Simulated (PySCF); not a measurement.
Compound: C5H9NO2.
Atom-mapped SMILES: `[O:1]=[N+:2]([O-:3])[CH:4]1[CH2:5][CH2:6][CH2:7][CH2:8]1` (hydrogens: H9 on C4; H10, H11 on C5; H12, H13 on C6; H14, H15 on C7; H16, H17 on C8)

The closed-shell ground state was solved at several levels (PySCF, density fitting, gas phase, non-relativistic). Geometry: PBE0-D3(BJ)/def2-SVP, one conformer, isolated molecule.

```csv
level,basis functions,total energy (Eh),HOMO (eV),LUMO (eV),gap (eV),dipole (D)
PBE0/STO-3G,49,-395.4980,-4.33,2.17,6.50,2.73
PBE0/6-31G,90,-400.4751,-8.30,-1.62,6.68,4.02
B97-D/pcSseg-1,181,-400.7468,-6.61,-2.63,3.98,3.65
PBE/pcSseg-1,181,-400.5624,-6.55,-2.63,3.92,3.59
PBE0/6-31G*,130,-400.6099,-8.10,-1.22,6.88,3.70
```

Problem. What might PBE0/6-311+G(2d,p) (270 basis functions) give for the same quantities?

Solution. Total energy -400.7351 Eh, HOMO -8.46 eV, LUMO -1.68 eV, gap 6.78 eV, dipole 3.94 D.

Problem. Over all these levels, which gives the widest orbital gap and which the narrowest?

Solution. PBE0/6-31G* (global hybrid, 25 % exact exchange) has the widest, 6.88 eV, and PBE/pcSseg-1 (GGA) the narrowest, 3.92 eV. Functional and basis both differ between the two, so the spread mixes both effects.

Problem. How much does the basis alone move the frontier levels among the 4 PBE0 rows (the withheld one included)?

Solution. The HOMO by 4.13 eV and the LUMO by 3.85 eV. By rising basis size (HOMO, LUMO in eV): STO-3G -4.33, 2.17; 6-31G -8.30, -1.62; 6-31G* -8.10, -1.22; 6-311+G(2d,p) -8.46, -1.68.

Problem. How far do the dipole and the HOMO energy spread over the levels?

Solution. The dipole runs from 2.73 to 4.02 D (mean 3.61 D) and the HOMO from -8.46 to -4.33 eV.

B97-D is run here without its empirical dispersion term; that term would change no orbital, density or response property at a fixed geometry.

Wall times with 17 atoms in the input: PBE0/STO-3G NMR shielding, 5.8 s; PBE0/6-31G NMR shielding, 12 s; PBE0/6-31G* NMR shielding, 18 s; PBE/pcSseg-1 NMR shielding, 37 s; B97-D/pcSseg-1 NMR shielding, 39 s; PBE0/6-311+G(2d,p) NMR shielding, 55 s. They ran on one thread of Intel Xeon Platinum 8488C. This isn't a like-for-like benchmark. The hosts were shared, so the times are rough.
